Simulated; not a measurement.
Computed with an electronic-structure code on PBE0-D4/def2-TZVP structures; ΔE is electronic, products minus reactants. CCSD(T)/CBS adds triple-zeta CCSD(T) − MP2 to the extrapolated MP2 energy (def2 sets, frozen cores). This one scheme is used for every species. DFT in def2-TZVPP. One conformer a species, not always the lowest.

Consider the ligand exchange at a B–O bond: `NB(Cl)OC=S` + H–F → `NB(F)Cl` + `OC=S`.

CCSD(T)/CBS gives -5.7 kcal/mol.

Q: Another level gave -9.3 kcal/mol. Which?
A. BLYP-D4/def2-TZVPP
B. CCSD(T)/def2-TZVPP
C. B97M-V/def2-TZVPP
D. BLYP/def2-TZVPP

A: C. B97M-V -9.3, BLYP-D4 -7.8, CCSD(T)/def2-TZVPP -6.4, BLYP -10.6 kcal/mol.

Q: What do rigid-rotor, harmonic-oscillator terms from PBE0-D4/def2-TZVP frequencies (298.15 K, 1 bar) make of the CCSD(T)/CBS value? (Estimate.)

A: the program gave: ΔZPE = +1.6 kcal/mol, ΔH = -5.0 kcal/mol, ΔS = 22 J/(mol·K), ΔG = -6.5 kcal/mol.

Largest T1 diagnostic among the species: 0.018.

From BLYP to BHLYP (50 % exact exchange), in def2-TZVPP and without D4, ΔE moves by +1.5 kcal/mol. The D4 term adds +2.2 kcal/mol with B3LYP and +1.3 kcal/mol with PBE0; it sums over pairs of atoms, weighted by their polarisabilities, and B3LYP, whose exchange is more repulsive, gets the larger term. At CCSD(T), def2-SVP lies −2.7 kcal/mol from the extrapolated value and def2-TZVPP −0.7 kcal/mol.

B3LYP here is the variant with VWN-RPA as its local correlation; programs differ in this.

CCSD(T)/CBS has its own doubt, a few kJ/mol and more with outer-core shells, so smaller differences from it don't rank the levels.

Wall-clock times of runs on species here (2 to 9 atoms): BLYP-D4/def2-TZVPP single point (4 runs), 0.15 to 2.2 s each; CCSD(T)/def2-SVP single point (4 runs), 0.15 to 3.1 s each; PBE0-D4/def2-TZVP relaxation (4 runs), 0.76 to 22 s each; PBE0-D4/def2-TZVP vibrational analysis (4 runs), 1.2 to 89 s each. They ran on 2 to 4 threads of Intel Xeon 6975P-C or Intel Xeon Platinum 8259CL (where recorded). Some hosts were shared, so the times are rough. The program was a development build.
